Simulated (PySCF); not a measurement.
Cartesian coordinates in Å; atom numbers follow the order of the lines, from 1:
```xyz
18

Si    2.345   -0.854    0.235
O     1.304    0.380    0.211
C    -0.109    0.389   -0.006
Si   -0.389    2.184   -0.616
C    -0.553   -0.600   -1.038
C    -1.505   -1.435   -0.652
O    -1.962   -1.346    0.634
Si   -1.158   -0.195    1.502
H     1.972   -1.875    1.220
H     3.548   -0.120    0.600
H     2.459   -1.513   -1.071
H    -1.805    2.378   -0.936
H     0.432    2.387   -1.810
H     0.041    3.082    0.453
H    -0.112   -0.611   -2.018
H    -1.991   -2.197   -1.240
H    -2.135    0.787    1.955
H    -0.393   -0.834    2.563
```

- geometry: GFN2-xTB
- PBE0/pcSseg-1 with gauge-including orbitals
- code: PySCF 2.14.0 with density-fitted response routines
- rapidly exchanging positions averaged, one conformer, isolated molecule, non-relativistic Hamiltonian

Referencing at the same level of theory: TMS for ¹³C (σref 186.93) and ¹H (σref 31.72) and ²⁹Si (σref 349.16); ¹⁷O (σref 336.08) vs H2O.

```
      atoms  nucleus  count  Hirshfeld charge  δ (ppm)
         C3      ¹³C      1             -0.08     69.6
         C5      ¹³C      1             -0.10        ?
        H15       ¹H      1              0.05        ?
 H9/H10/H11       ¹H      3             -0.08     4.89
        Si8     ²⁹Si      1              0.41     -2.6
        H17       ¹H      1             -0.07     4.95
        Si4     ²⁹Si      1              0.29    -60.9
         O2      ¹⁷O      1             -0.22     15.8
H12/H13/H14       ¹H      3             -0.08        ?
        H18       ¹H      1             -0.06     5.53
        H16       ¹H      1              0.07     6.57
        Si1     ²⁹Si      1              0.36    -46.1
         O7      ¹⁷O      1             -0.22        ?
         C6      ¹³C      1              0.04    156.3
```

Q: Complete the table.

A: 
- C5: 114.5 ppm, β carbon of an enol-ether or enamine type C=C; the O or N lone pair pushes π density onto this β carbon and shields it
- H15: 5.83 ppm, hydrogen on a β carbon of an enol-ether or enamine type C=C; attached to an sp2 carbon and in the plane of the double bond
- H12/H13/H14: 4.04 ppm, hydrogen on a silicon bonded to C
- O7: 116.2 ppm, oxygen bonded to C, Si, in a 5-membered ring

Shifts are as computed. Against solution values, carbons near 30 ppm lie about +3 ppm off and those near 130 ppm about +5 ppm. Of 1211 compounds with measured shifts, 218 miss one by over three times the rms of a fit or turn the order of signals round; such compounds aren't used in these exercises. Experimental scales use liquid or dissolved standards, which lie at an offset from isolated H2O (liquid H2O: subtract about 36 ppm).

The PBE0/pcSseg-1 NMR shielding run behind this (18 atoms in its input) needed 74 s on one thread of Arm Neoverse N1, with a peak memory of 0.92 GiB. The host was shared with other jobs.
